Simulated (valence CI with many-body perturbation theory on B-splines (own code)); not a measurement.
The numbers below are computed, except where a source is named.
# Sensitivity of CI+MBPT for Sb45+

Method: configuration interaction combined with many-body perturbation theory (CI+MBPT): four valence electrons over a frozen Dirac-Fock core [He], a basis of 6 s, 6 p, 5 d, 3 f, 1 g functions for each j, with the one-electron correlation potential Σ1 (screened to all orders), the two-electron term Σ2, the three-electron term Σ3, Breit, model QED; selected single and double excitations, second order for the rest, scaled by the run's own slope (own B-spline code, finite nucleus).

No measured spectrum was set against this ion. As an estimate, large intervals hold to a few tenths of a per cent, small ones and those within an open d or f shell to about a per cent.

The reference run has the lowest level (2s^2 2p1/2^2) J=0 and an ionisation energy of 7888.00 eV. Its largest variational space holds 10000 state functions.

Levels are named by their leading jj configuration (3d3/2^4 stands for four electrons in 3d with j = 3/2), which in mixed levels can hold well under half, so a name can repeat and another be missing. Letters in brackets count levels of one name in rising energy.

Changed runs:
A. Breit term on → off
B. factor on the speed of light 1 → 10; QED terms on → off; box radius (bohr) 1.2689 → 4.68
C. QED terms on → off
D. box radius (bohr) 1.2689 → 0.7 (bad on purpose)

Excitation energies of the reference run in cm⁻¹, and shifts in cm⁻¹:

```csv
Level,Reference,A,B,C,D
(2s^2 2p1/2 2p3/2) J=1,2063280,+39601,-2055807,-4299,-3.9
(2s^2 2p1/2 2p3/2) J=2,2184040,+60295,,-4310,-2.7
(2s 2p1/2^2 2p3/2) J=2,3439410,+14291,,+34976,+43
(2s 2p1/2^2 2p3/2) J=1,3902510,+6047,-2606996,+35226,+48
(2s^2 2p3/2^2) J=2,4339400,+88824,,-7913,+0.3
(2s^2 2p3/2^2) J=0,4641970,+67194,-4166023,-7643,+11
(2s 2p1/2 2p3/2^2) J=2 [a],5396110,+45450,-4100791,+30986,+42
(2s 2p1/2 2p3/2^2) J=3,5660300,+76347,-4364632,+30985,+36
(2s 2p1/2 2p3/2^2) J=0,5935420,+31040,-4415818,+31017,+61
(2s 2p1/2 2p3/2^2) J=1 [a],6044430,+43493,-4524748,+31151,+47
(2s 2p1/2 2p3/2^2) J=2 [b],6126580,+63640,,+31189,+42
(2s 2p1/2 2p3/2^2) J=1 [b],6157250,+41308,-4248777,+31232,+55
Ionisation energy (eV),7888.00,+11.00,-293.56,-0.24,-0.0023
```

A blank means that the level has no clear partner in that run.

Cost: 5 timed runs behind this took 16 to 32 s of wall time each (median 17 s), on one thread of Arm Neoverse N1. The hosts were shared with other jobs.
